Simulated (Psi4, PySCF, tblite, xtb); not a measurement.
Approach curve of the dimer C3H8 ··· C5H5N (SMILES CCC and c1ccncc1). Monomers: optimised at B3LYP-D3(BJ) (def2-TZVP), held rigid. Orientation: lowest of the rigid-body minima from ten starts at GFN2-xTB. Only R, the distance of the centres of mass, is varied, so the lowest point isn't the relaxed dimer.

Geometry at R = 3.73 Å (first 11 atoms: monomer A):
```
22

C      1.2666    -0.1009     0.2317
C     -0.0302     0.5862    -0.1884
C     -1.2442    -0.3341    -0.0919
H      2.1219     0.5729     0.1540
H      1.4699    -0.9718    -0.3965
H      1.2086    -0.4484     1.2662
H     -0.1927     1.4698     0.4358
H      0.0680     0.9529    -1.2145
H     -2.1603     0.1762    -0.3951
H     -1.3845    -0.6917     0.9313
H     -1.1231    -1.2111    -0.7327
C      0.3021     0.5007    -4.0634
C      1.5575     0.0402    -3.6908
C      1.6790    -1.2737    -3.2531
N      0.6522    -2.1197    -3.1710
C     -0.5482    -1.6659    -3.5316
C     -0.7754    -0.3705    -3.9825
H      0.1664     1.5173    -4.4096
H      2.4272     0.6821    -3.7367
H      2.6462    -1.6642    -2.9547
H     -1.3689    -2.3714    -3.4568
H     -1.7726    -0.0576    -4.2617
```

Computed with: GFN1-xTB (xtb); GFN2-xTB (tblite); SAPT0/jun-cc-pVDZ, frozen core (Psi4); RHF/6-31G* = PySCF with restricted Hartree-Fock/6-31G*, spherical d, no counterpoise correction; RKS-M06-2X/6-31G* = restricted M06-2X/6-31G*, spherical d, no counterpoise correction (PySCF 2.14.0).

Interaction energies in kcal/mol (negative: bound); R is the distance of the centres of mass, d the H5···C14 distance.

```json
[
 {"R / Å": "3.12", "d / Å": "2.28", "GFN1-xTB": "0.81", "GFN2-xTB": "1.72", "SAPT0/jun-cc-pVDZ": "5.63", "RHF/6-31G*": "15.38", "RKS-M06-2X/6-31G*": "3.45"},
 {"R / Å": "3.31", "d / Å": "2.46", "GFN1-xTB": "-1.68", "GFN2-xTB": "-1.30", "SAPT0/jun-cc-pVDZ": "1.14", "RHF/6-31G*": "8.00", "RKS-M06-2X/6-31G*": "-0.79"},
 {"R / Å": "3.54", "d / Å": "2.69", "GFN1-xTB": "-2.57", "GFN2-xTB": "-2.58", "SAPT0/jun-cc-pVDZ": "-1.23", "RHF/6-31G*": "3.29", "RKS-M06-2X/6-31G*": "-2.53"},
 {"R / Å": "3.73", "d / Å": "2.88", "GFN1-xTB": "-2.55", "GFN2-xTB": "-2.74", "SAPT0/jun-cc-pVDZ": "-1.89", "RHF/6-31G*": "1.32", "RKS-M06-2X/6-31G*": "-2.65"},
 {"R / Å": "3.89", "d / Å": "3.04", "GFN1-xTB": "-2.34", "GFN2-xTB": "-2.59", "SAPT0/jun-cc-pVDZ": "-1.99", "RHF/6-31G*": "0.41", "RKS-M06-2X/6-31G*": "-2.38"},
 {"R / Å": "4.15", "d / Å": "3.30", "GFN1-xTB": "-1.90", "GFN2-xTB": "-2.17", "SAPT0/jun-cc-pVDZ": "-1.79", "RHF/6-31G*": "-0.27", "RKS-M06-2X/6-31G*": "-1.82"},
 {"R / Å": "4.46", "d / Å": "3.60", "GFN1-xTB": "-1.42", "GFN2-xTB": "-1.62", "SAPT0/jun-cc-pVDZ": "-1.39", "RHF/6-31G*": "-0.43", "RKS-M06-2X/6-31G*": "-1.27"},
 {"R / Å": "4.70", "d / Å": "3.84", "GFN1-xTB": "-1.13", "GFN2-xTB": "-1.25", "SAPT0/jun-cc-pVDZ": "-1.10", "RHF/6-31G*": "-0.37", "RKS-M06-2X/6-31G*": "-0.93"},
 {"R / Å": "5.23", "d / Å": "4.37", "GFN1-xTB": "-0.68", "GFN2-xTB": "-0.67", "SAPT0/jun-cc-pVDZ": "-0.63", "RHF/6-31G*": "-0.16", "RKS-M06-2X/6-31G*": "-0.34"},
 {"R / Å": "5.96", "d / Å": "5.10", "GFN1-xTB": "-0.34", "GFN2-xTB": "-0.26", "SAPT0/jun-cc-pVDZ": "-0.30", "RHF/6-31G*": "-0.04", "RKS-M06-2X/6-31G*": "-0.06"},
 {"R / Å": "6.93", "d / Å": "6.07", "GFN1-xTB": "-0.14", "GFN2-xTB": "-0.06", "SAPT0/jun-cc-pVDZ": "-0.13", "RHF/6-31G*": "-0.02", "RKS-M06-2X/6-31G*": "-0.02"},
 {"R / Å": "8.19", "d / Å": "7.32", "GFN1-xTB": "-0.05", "GFN2-xTB": "0.00", "SAPT0/jun-cc-pVDZ": "-0.05", "RHF/6-31G*": "-0.01", "RKS-M06-2X/6-31G*": "-0.01"}
]
```

Lowest grid point: GFN1-xTB -2.57 kcal/mol at R = 3.54 Å; GFN2-xTB -2.74 kcal/mol at R = 3.73 Å; SAPT0/jun-cc-pVDZ -1.99 kcal/mol at R = 3.89 Å; RHF/6-31G* -0.43 kcal/mol at R = 4.46 Å; RKS-M06-2X/6-31G* -2.65 kcal/mol at R = 3.73 Å.
